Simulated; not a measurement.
**Ce(HCOO)3 in a box, plane waves**

DFT PBE, scalar-relativistic, plane waves, PAW, molecule in a box. The geometry was relaxed with Gaussian bases (PBE0; Ce lcecp-1-SVP with ECP47, O def2-SVP, C def2-SVP, H def2-SVP).

```yaml
crystal:
  lattice:
    - [14.87, 0.0, 0.0]
    - [0.0, 15.78, 0.0]
    - [0.0, 0.0, 11.19]
  atoms:
    - { symbol: Ce, position: [0.43416745, 0.49987262, 0.49984272], spin: 1.0 }
    - { symbol: O, position: [0.58131944, 0.5079493, 0.59754155] }
    - { symbol: O, position: [0.58131944, 0.49179594, 0.40214477] }
    - { symbol: C, position: [0.6225427, 0.49987262, 0.49984272] }
    - { symbol: H, position: [0.69725555, 0.49987199, 0.49984272] }
    - { symbol: O, position: [0.3531688, 0.61592269, 0.59754155] }
    - { symbol: O, position: [0.36801412, 0.62399937, 0.40214477] }
    - { symbol: C, position: [0.33997983, 0.65360266, 0.49984272] }
    - { symbol: H, position: [0.3026234, 0.71457478, 0.49984272] }
    - { symbol: O, position: [0.36801345, 0.37574651, 0.59754155] }
    - { symbol: O, position: [0.35316812, 0.38382319, 0.40214477] }
    - { symbol: C, position: [0.33997915, 0.34614322, 0.49984272] }
    - { symbol: H, position: [0.30262273, 0.2851711, 0.49984272] }
basis:
  ecutwfc: 420
  ecutrho_ratio: 4
kpoints:
  mp_grid: { grid: [1, 1, 1] }
hamiltonian:
  xc: pbe
scf:
  occupations: { method: gaussian, width: 0.01 }
output:
  forces: true
  eigenvalues: true
  populations: true
  hubbard: { sites: [{ species: Ce, l: f }] }
magnetization:
  spin_polarized: true
```

Command:
```sh
dft run input.yaml --threads 4 --pin off --max-ram 8192MiB --backend cpu --events-out ev --progress --plain --runs-dir out
```
It took 53 s on 4 threads of Arm Neoverse V1 (shared host), peak memory 1.9 GiB.

Question: How does the SCF go?

Answer: 
```
SCF iter   1: F=—  HF=-10789.957136 eV  |F-HF|=—  |Δ(HF+E_count)|=         —  Δρ=1.73e-2 (↑1.72e-2 ↓1.73e-2)
Mixer restart at iter 1: flushing history
preconditioner: auto → Resta (q_TF=auto, 1.465 Å⁻¹)  ε∞=1.2  [insulator: Δε(μ)=6.366 eV  Ē_g=11.573 eV  σ=0.010 eV  W_gap=0.59  n_
spin=Collinear: Resta preconditioning applied to the charge; magnetization (m = ρ↑ − ρ↓) channel mixes plain (no charge-response k
SCF iter   2: F=—  HF=-10782.676640 eV  |F-HF|=—  |Δ(HF+E_count)|=    7.28e0  Δρ=7.86e-3 (↑7.86e-3 ↓7.57e-3)
...
SCF iter  27: F=—  HF=-10782.350198 eV  |F-HF|=—  |Δ(HF+E_count)|=   1.26e-6  Δρ=2.92e-6 (↑2.92e-6 ↓7.98e-7)
SCF iter  28: F=—  HF=-10782.350199 eV  |F-HF|=—  |Δ(HF+E_count)|=   5.15e-7  Δρ=2.15e-6 (↑2.15e-6 ↓1.73e-6)
SCF iter  29: F=—  HF=-10782.350199 eV  |F-HF|=—  |Δ(HF+E_count)|=   2.15e-7  Δρ=1.10e-6 (↑1.10e-6 ↓7.24e-7)
SCF iter  30: F=—  HF=-10782.350199 eV  |F-HF|=—  |Δ(HF+E_count)|=   1.01e-8  Δρ=2.55e-7 (↑2.55e-7 ↓1.27e-7)
SCF iter  31: F=-10782.350199 eV  HF=-10782.350199 eV  |F-HF|=6.04e-10  |Δ(HF+E_count)|=   3.57e-9  Δρ=1.36e-7 (↑1.36e-7 ↓7.30e-8)
```

Question: Which levels lie next to the highest filled one (eV, counted from it)?

Answer: Filled: -3.49, -3.48, -3.47, -3.34, -3.34, -3.33, -3.32, -3.09, -3.09, 0.00. Empty: 0.35, 0.36, 0.49, 0.69, 0.78, 0.82, 0.90, 0.90.

Question: How is the f shell of Ce1 filled?

Answer: Natural occupations, full = 1; up: 0.00, 0.01, 0.02, 0.03, 0.03, 0.04, 1.00; down: 0.00, 0.00, 0.01, 0.02, 0.03, 0.03, 0.03; in all 1.25 e.

Question: What forces are left at this geometry, relaxed with Gaussian bases (eV/Å)?

Answer: 
```
Ce   0.07  0.00  0.00
O   -0.42  0.10  0.86
O   -0.42 -0.10 -0.86
C    0.60  0.00  0.00
H   -0.03  0.00  0.00
O    0.10 -0.41  0.84
O    0.29 -0.33 -0.86
C   -0.31  0.54  0.01
H    0.02 -0.02  0.00
O    0.29  0.33  0.86
O    0.10  0.41 -0.84
C   -0.31 -0.54 -0.01
H    0.02  0.02  0.00
```

The open shells may stand above their lowest state.

The forces come from the other functional as well as from the basis.

An lcecp potential fixes the number of 4f electrons, so in runs with it no electron can move into or out of that shell.
